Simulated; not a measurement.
Values are calculated unless marked as measured or tabulated.
Species: Er4+. Configuration: [Xe] 4f10. Code: a radial shooting solver on a logarithmic mesh with Libxc functionals. Model: scalar-relativistic Kohn-Sham, BLYP, spin-polarised, spherical densities, finite nucleus; open shells are filled with parallel spins first (spin-orbit coupling, left out, can overturn this in heavy ions); Fermi nuclear charge, rms radius 5.2516 fm.

Normalised radial functions P(r) = r R(r), r in bohr:

r,5p up
0.003362,0.0098
0.003852,0.0123
0.004449,0.0156
0.005097,0.0196
0.005839,0.0244
0.006744,0.0308
0.007726,0.0382
0.008852,0.0472
0.01014,0.0580
0.01171,0.0716
0.01342,0.0868
0.01537,0.1042
0.01775,0.1251
0.02034,0.1468
0.0233,0.1697
0.0267,0.1926
0.03083,0.2151
0.03533,0.2320
0.04047,0.2418
0.04674,0.2403
0.05355,0.2236
0.06135,0.1887
0.07029,0.1331
0.08118,0.0521
0.093,-0.0415
0.1066,-0.1432
0.1231,-0.2449
0.141,-0.3172
0.1615,-0.3473
0.1851,-0.3195
0.2137,-0.2190
0.2448,-0.0633
0.2805,0.1282
0.324,0.3287
0.3712,0.4687
0.4252,0.5188
0.4872,0.4541
0.5626,0.2615
0.6446,-0.0089
0.7385,-0.3174
0.8529,-0.6256
0.9771,-0.8488
1.119,-0.9736
1.283,-0.9901
1.481,-0.9028
1.697,-0.7513
1.944,-0.5699
2.245,-0.3830
2.572,-0.2368
2.947,-0.1308
3.377,-0.0633
3.9,-0.0248
4.468,-0.0086

5p up: eigenvalue -71.868 eV, 3 radial nodes at r = 0.0878, 0.257, 0.642 bohr, <r> = 1.38 bohr, 90 % of the charge inside 2.00 bohr.

Timing: the calculation behind this needed 0.28 s (wall time) on one thread (processor not recorded).
